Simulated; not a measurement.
All-electron atom: Pa5+ in [Rn].

All-electron calculation, Dirac Kohn-Sham, PBE, spin-unpolarised, spherical densities, finite nucleus; Fermi nuclear charge, rms radius 5.6995 fm. Program: a radial shooting solver on a logarithmic mesh with Libxc functionals.

Energy parts (eV):
total: -742388.36
kinetic: 902790.46
electron-nucleus: -1905277.30
Hartree: 272805.86
exchange-correlation: -12707.37

Orbitals (lengths in bohr, moments of r in powers of bohr; <r^-3> diverges for s and p1/2; r(90%) holds 90 % of the orbital's charge):
1s1/2: occ. 2; eigenvalue (eV) -112683.9; r(90%) 0.0257; <r^4> 2.080e-07
2s1/2: occ. 2; eigenvalue (eV) -21004.53; r(90%) 0.0909; <r^4> 0.00002838
2p1/2: occ. 2; eigenvalue (eV) -20268.04; r(90%) 0.0788; <r^4> 0.00001626
2p3/2: occ. 4; eigenvalue (eV) -16643.21; r(90%) 0.0922; <r^4> 0.00003017; <r^-3> 33950
3s1/2: occ. 2; eigenvalue (eV) -5323.853; r(90%) 0.221; <r^4> 0.001010
3p1/2: occ. 2; eigenvalue (eV) -4984.757; r(90%) 0.213; <r^4> 0.0008572
3p3/2: occ. 4; eigenvalue (eV) -4152.086; r(90%) 0.238; <r^4> 0.001346; <r^-3> 8381
3d3/2: occ. 4; eigenvalue (eV) -3605.640; r(90%) 0.213; <r^4> 0.0008546; <r^-3> 1489
3d5/2: occ. 6; eigenvalue (eV) -3435.681; r(90%) 0.220; <r^4> 0.0009730; <r^-3> 1153
4s1/2: occ. 2; eigenvalue (eV) -1387.713; r(90%) 0.467; <r^4> 0.02064
4p1/2: occ. 2; eigenvalue (eV) -1234.618; r(90%) 0.470; <r^4> 0.02106
4p3/2: occ. 4; eigenvalue (eV) -1018.724; r(90%) 0.521; <r^4> 0.03181; <r^-3> 2196
4d3/2: occ. 4; eigenvalue (eV) -772.3077; r(90%) 0.530; <r^4> 0.03368; <r^-3> 365.0
4d5/2: occ. 6; eigenvalue (eV) -732.4647; r(90%) 0.546; <r^4> 0.03778; <r^-3> 275.2
4f5/2: occ. 6; eigenvalue (eV) -409.0398; r(90%) 0.559; <r^4> 0.04136; <r^-3> 67.30
4f7/2: occ. 8; eigenvalue (eV) -398.7640; r(90%) 0.566; <r^4> 0.04375; <r^-3> 63.07
5s1/2: occ. 2; eigenvalue (eV) -348.2900; r(90%) 0.963; <r^4> 0.3788
5p1/2: occ. 2; eigenvalue (eV) -289.2149; r(90%) 1.01; <r^4> 0.4569
5p3/2: occ. 4; eigenvalue (eV) -238.6827; r(90%) 1.12; <r^4> 0.6913; <r^-3> 513.1
5d3/2: occ. 4; eigenvalue (eV) -151.5077; r(90%) 1.28; <r^4> 1.172; <r^-3> 70.47
5d5/2: occ. 6; eigenvalue (eV) -143.9385; r(90%) 1.32; <r^4> 1.322; <r^-3> 52.56
6s1/2: occ. 2; eigenvalue (eV) -95.4211; r(90%) 2.05; <r^4> 7.728
6p1/2: occ. 2; eigenvalue (eV) -77.2212; r(90%) 2.25; <r^4> 11.24
6p3/2: occ. 4; eigenvalue (eV) -67.3162; r(90%) 2.49; <r^4> 16.84; <r^-3> 100.3

The highest occupied level is 6p3/2 at -67.316 eV. The density falls to 0.001 e/bohr^3 at r = 3.34 bohr. Summed over all electrons, <r^2> = 43.55 bohr^2, which gives a Langevin (diamagnetic) susceptibility term of -34.5 x 10^-6 cm^3/mol. For comparison, the ionisation energy in NIST's Atomic Spectra Database is 72 eV (theoretical). In exact Kohn-Sham theory the highest level is minus the ionisation energy, but local and semilocal functionals leave it too shallow, through self-interaction and a potential that decays too fast; potentials with the right tail come closer.

The calculation behind this took 0.19 s (wall time) on one thread (processor not recorded).
